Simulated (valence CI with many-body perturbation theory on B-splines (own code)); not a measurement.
**Valence orbitals of Cm64+**

Calculated by relativistic CI+MBPT: four valence electrons over a frozen Dirac-Fock core [Ar] 3d10, a basis of 11 s, 11 p, 9 d, 7 f, 5 g, 2 h, 1 i functions for each j, with the one-electron correlation potential Σ1 (screened to all orders), the two-electron term Σ2, the three-electron term Σ3, Breit, model QED; selected single and double excitations, second order for the rest (own B-spline code, finite nucleus).

The last digits are not significant, and no measured levels were compared; by estimate large intervals hold to a few tenths of a per cent, small ones and those within an open d or f shell to about a per cent.

These are the spectroscopic orbitals of the CI (the correlating ones are not listed), shaped by the core and the other valence electrons. h is the expectation value of the core's Dirac-Fock operator, without the valence repulsion; Σ1 is computed up to l = 3 at one energy for each symmetry, that of its lowest orbital but kept below the first core excitation, so for empty shells it is not the orbital's own correlation shift; Breit and QED include the response of the core.

```csv
Orbital,h (hartree),Σ1 (cm⁻¹),Breit (cm⁻¹),QED (cm⁻¹),⟨r⟩ (bohr)
4s1/2,-191.56,-17293,44988,34146,0.2699
5s1/2,-115.39,-6354,20250,15891,0.4497
6s1/2,-77.086,-3109,10602,8558,0.6769
7s1/2,-55.12,-1781,6325,5146,0.9496
4p1/2,-185.71,-18988,70291,5074,0.2645
5p1/2,-112.51,-7020,31995,2379,0.4480
6p1/2,-75.48,-3482,16872,1301,0.6779
7p1/2,-54.137,-2009,10144,788,0.9535
4p3/2,-170.6,-14495,35278,6437,0.2897
5p3/2,-105.31,-5863,16506,3079,0.4802
6p3/2,-71.491,-3025,10293,1709,0.7169
7p3/2,-51.699,-1783,6272,1047,0.9995
4d3/2,-162.2,-17619,30946,-1077,0.2753
5d3/2,-101.24,-6866,14636,-451,0.4711
6d3/2,-69.221,-3514,8085,-235,0.7124
4d5/2,-159.14,-15908,19911,390,0.2818
5d5/2,-99.732,-6194,9034,248,0.4791
6d5/2,-68.366,-3173,5031,156,0.7220
4f5/2,-150.45,-16600,14351,-1061,0.2511
5f5/2,-95.82,-5454,6057,-501,0.4542
4f7/2,-149.5,-15315,6902,-392,0.2539
5f7/2,-95.296,-5066,2988,-163,0.4577
5g7/2,-93.131,,824,-143,0.4117
5g9/2,-92.899,,136,14.3,0.4134
```

Among the shells of the start configuration 4s2 4p2, Σ1 is largest in size for 4p1/2, where it is 0.047 % of h.

Lowest root of each symmetry, sizes in configuration state functions:

```tsv
J	Parity	Roots	Reference	Variational	Second order	Change by selected CI (cm⁻¹)	Change by second order (cm⁻¹)
0	even	8	34	16198	47796	-9847	-1
1	even	10	70	36447	141651	-7838	-4
2	even	16	106	39997	273650	-8605	-23
3	even	11	96	39991	329427	-13849	-41
4	even	6	82	39999	272803	-15480	-31
5	even	2	47	24578	245271	-9644	-23
0	odd	3	16	10247	49860	-10148	-4
1	odd	7	44	28909	134261	-11824	-5
2	odd	9	57	39486	242457	-9559	-6
3	odd	7	53	39995	345981	-12156	-19
4	odd	3	37	30834	285588	-10233	-16
```

Time and hardware: the calculation behind this took 3.2 min (wall time) on one thread of Intel Xeon Platinum 8488C (Sapphire Rapids). The host was shared with other jobs, which can slow a run.
